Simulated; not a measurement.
Reactions of `C[SiH](N)O`.

Program: an electronic-structure code. Geometries: PBE0-D4/def2-TZVP. ΔE: electronic, gas phase. CBS: MP2 limit from def2 TZ/QZ plus the TZ coupled-cluster correction, frozen cores. This one scheme is used for every species. Functionals use def2-TZVPP. def2 core potentials past Kr. For Br, Ge, In outer-core shells are correlated without core-valence functions, which leaves a few kJ/mol of doubt a bond. Scalar relativity is left out up to krypton. One conformer a species, not always the lowest.

```
                                                                       reaction  HF/CBS(def2) (kcal/mol)  ωB97M-V (kcal/mol)  ωB97X-V (kcal/mol)
                     `C[SiH](N)O` + `Cc1ccccc1O` → `C[Si](C)(N)O` + `Oc1ccccc1`                     -8.9                -9.4                -8.7
                                    `C[SiH](N)O` + CH₃NH₂ → `NC[SiH](N)O` + CH₄                      1.8                -0.4                -0.3
                 `C[SiH](N)O` + `[F][InH][F]` → `C[SiH2]N` + `[OH][In]([F])[F]`                     28.3                28.0                26.6
                                     `C[SiH](N)O` + CH₃OH → `CO[SiH](C)N` + H₂O                      1.0                -0.4                -0.3
                                        `C[SiH](N)O` + H₂S → `C[SiH](O)S` + NH₃                      0.8                -1.7                -1.8
                                        `C[SiH](N)O` + NH₃ → `C[SiH](N)N` + H₂O                     12.8                11.5                11.6
`C[SiH](N)O` + `O[SiH](F)[NH][GeH3]` → `C[Si@H](O)N[Si@@H](O)F` + `[NH2][GeH3]`                     -0.1                -1.5                -1.4
                   `C[SiH](N)O` + `N[SiH](F)S` → `N[Si@H](F)S[Si@@H](N)O` + CH₄                    -15.6               -19.9               -19.6
                                       `C[SiH](N)O` + HBr → `N[SiH](O)Br` + CH₄                    -28.0               -26.4               -26.3
                  `C[SiH](N)O` + `C[Si](O)(O)O` → `C[SiH](O)O[Si](C)(O)O` + NH₃                    -17.7               -15.8               -15.9
```

(1) Give the CCSD(T)/CBS values in the same order. (Estimate.)

Largest T1 diagnostic: 0.018, for `[OH][In]([F])[F]`.

Results:

(1) Computed: -8.8, 0.0, 25.7, -0.9, -1.9, 10.9, -1.0, -20.2, -26.7, -16.3 kcal/mol.

Wall times of runs on species here (2 to 18 atoms): PBE0-D4/def2-TZVPP single point (26 runs), 0.2 to 9.5 s each on 2 to 4 threads, plus one NVIDIA H100 GPU for 7 of the runs; B97M-V/def2-TZVPP single point (21 runs), 0.55 to 13 s each on 2 to 4 threads, plus one NVIDIA H100 GPU for 3 of the runs; CCSD(T)/def2-TZVPP single point (26 runs), 0.3 s to 3.2 min each on 2 to 4 threads, plus one NVIDIA H100 GPU for 8 of the runs; PBE0-D4/def2-TZVP vibrational analysis (20 runs), 0.8 s to 2.7 min each on 2 to 4 threads, plus one NVIDIA H100 GPU for 3 of the runs. They ran on various AMD EPYC, Arm Neoverse and Intel Xeon processors (where recorded). Some hosts and some GPUs were shared, and the program was a development build.
